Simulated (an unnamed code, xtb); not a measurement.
One start relaxed at several levels (xtb for GFN2-xTB, else the unnamed code in def2-TZVP with def2 ECPs; the unnamed code runs restricted): YBr3, start shape: T-shaped.

```xyz
4

Y      0.0428    -0.5966     0.5476
Br     1.0452     1.5282     2.7841
Br    -0.9596    -2.7214    -1.6889
Br    -0.1284     1.7898    -1.6428
```
Charge 0, spin multiplicity 1.

The start has about C2v symmetry, which a relaxation tends to keep; saddle points are then followed down their imaginary modes, and whether a run stops on one can hang on numerical noise. Bonds are judged by distance (1.2 times the sum of covalent radii, 1.32 for bridging hydrogen, 1.5 where pieces are held stiffly; atoms across a flat four-ring of two O, N, S or halogen bridges, and doubly bridged s-block atoms, are not joined).

| level | first stationary point | lowering from it (kcal/mol) | final structure | point group | Br–Y bonds (Å) | lowest mode (cm⁻¹) | rough cost (core-s, shared machine) |
|---|---|---|---|---|---|---|---|
| GFN2-xTB | first-order saddle, 67i cm⁻¹ | 18.1 | same bonds, pyramidal, angles summing to 280° | C3v | 2.594 | 66 | - |
| PBE0-D3(BJ) | not tested (no Hessian) | 0.0 | same bonds, trigonal planar | D3h | 2.586 to 2.587 | - | 300 |
